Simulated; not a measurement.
All-electron atom: Mt XIII in [Hg] 5f(5/2: 5, 7/2: 8) 6p(1/2: 2, 3/2: 2) (not the ground configuration). All-electron calculation, Dirac Kohn-Sham, relativistic LDA (MacDonald-Vosko exchange, VWN5 correlation), spin-unpolarised, spherical densities, finite nucleus; Fermi nuclear charge, rms radius 6.02 fm (estimated from 0.836 A^(1/3) + 0.57 fm). Program: a radial shooting solver on a logarithmic mesh with Libxc functionals.

Spin-orbit splittings of the eigenvalues, e(l+1/2) - e(l-1/2), with zeta = 2 splitting/(2l+1) and mean radii in bohr:

shell  occ.  splitting (eV)  zeta (eV)  <r> j=l-1/2  <r> j=l+1/2
2p        6            9116       6077      0.03345      0.04621
3p        6            2194       1463       0.1044       0.1271
3d       10           391.3      156.5       0.1084       0.1147
4p        6           619.1      412.8       0.2373       0.2793
4d       10           103.8      41.50       0.2708       0.2821
4f       14           30.33      8.666       0.2615       0.2669
5p        6           175.1      116.7       0.4887       0.5719
5d       10           25.62      10.25       0.6069       0.6321
5f       13           5.337      1.525       0.7339       0.7487
6p        4           41.11      27.41        1.019        1.182

Timing: the calculation behind this took 0.15 s of wall time on one thread (processor not recorded).
